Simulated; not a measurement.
Basis sets compared for trans-V(py)2Br4 (C10H10Br4N2V). Charge 0, multiplicity 2. Geometry PBE-D4/def2-SVP. The program on 2 threads of AMD EPYC 7R13 on a shared host and a share (18 GiB) of an NVIDIA H100 80GB HBM3; times are rough, and most runs start from earlier orbitals.

```xyz
27

Br    1.290    1.869    0.892
Br   -1.291   -1.868   -0.893
Br    1.087   -1.490    1.596
Br   -1.049    1.479   -1.631
C     2.881   -0.396   -1.044
C     3.928   -0.655   -1.934
C     3.631   -0.944   -3.272
C     2.287   -0.962   -3.668
C     1.295   -0.691   -2.720
C    -2.150   -0.587    2.148
C    -3.172   -0.363    3.076
C    -3.633    0.946    3.276
C    -3.050    1.982    2.533
C    -2.033    1.675    1.624
N     1.583   -0.412   -1.428
N    -1.590    0.413    1.434
V     0.005   -0.002   -0.005
H     3.070   -0.165    0.013
H     4.964   -0.627   -1.566
H     4.434   -1.153   -3.996
H     1.993   -1.182   -4.704
H     0.229   -0.693   -2.988
H    -1.756   -1.596    1.958
H    -3.593   -1.214    3.631
H    -4.436    1.155    3.999
H    -3.372    3.027    2.650
H    -1.547    2.454    1.019
```

Single mean-field runs in def2-TZVP are fitted with def2-universal-jkfit. No other spin state of charge 0 was run.

Binding counts from free atoms (Br doublet, C triplet, N quartet, V quartet, H doublet) in the same basis, without a counterpoise term.

| level | functions | energy (Eh) | HOMO (eV) | LUMO (eV) | binding per atom (eV) | wall time |
| --- | --- | --- | --- | --- | --- | --- |
| PBE-D4/def2-SVP | 377 | -11733.4019 | -4.96 | -4.75 | – | 7.5 s |
| PBE0-D4/def2-SVP | 377 | -11733.7741 | -6.54 | -4.29 | 4.69 | 8.5 s |

Q: Estimate the rows for PBE-D4/def2-TZVP (with forces), PBE0-D4/def2-TZVP.

A: 
```tsv
level	functions	energy (Eh)	HOMO (eV)	LUMO (eV)	binding per atom (eV)	wall time
PBE-D4/def2-TZVP (with forces)	669	-11735.2975	-5.10	-4.89	–	11 s
PBE0-D4/def2-TZVP	669	-11735.6631	-6.70	-4.30	–	14 s
```
